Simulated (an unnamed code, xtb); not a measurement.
Species: C4H5 (charge 0, doublet). SMILES: CC1=[C]C1
Geometry from a B3LYP-D3(BJ)/def2-TZVP (unnamed code) optimisation:
```
C
C 1 1.2736
C 1 1.4629 2 162.35
H 3 1.0922 1 109.86 2 0.00
H 3 1.0926 4 108.41 1 -121.58
H 3 1.0926 4 108.41 5 -116.84
C 2 1.4831 1 71.39 3 180.00
H 7 1.0882 2 120.64 1 -101.57
H 7 1.0882 8 114.89 2 158.12
```
Charge 0, spin multiplicity 2.

Harmonic wavenumbers from GFN2-xTB (xtb, at its own minimum), cm⁻¹: 98, 291, 297, 653, 695, 955, 985, 995, 1030, 1039, 1144, 1384, 1451, 1455, 1460, 1941, 2980, 2990, 3011, 3015, 3019.

### Question
Give the harmonic wavenumbers at B3LYP-D3(BJ)/def2-TZVP (unnamed code, finite differences of forces, unscaled).

### Answer
159, 291, 295, 581, 731, 933, 984, 1036, 1037, 1057, 1101, 1408, 1468, 1479, 1509, 1916, 3024, 3054, 3079, 3092, 3129 cm⁻¹. Zero-point energy 44.8 kcal/mol.

### Question
From these and the geometry, give the ideal-gas thermochemistry at 298.15 K and 1 atm (rigid rotor, harmonic oscillator).

### Answer
Point group Cs, rotational symmetry number 1. Rotational constants 24.01, 6.372, 5.386 GHz. S(trans) 37.83, S(rot) 23.48, S(vib) 6.80, S(elec, spin only) 1.38, S 69.5 cal/(mol K). H(298) - H(0) 3.62 kcal/mol; G - E(el) 27.7 kcal/mol.
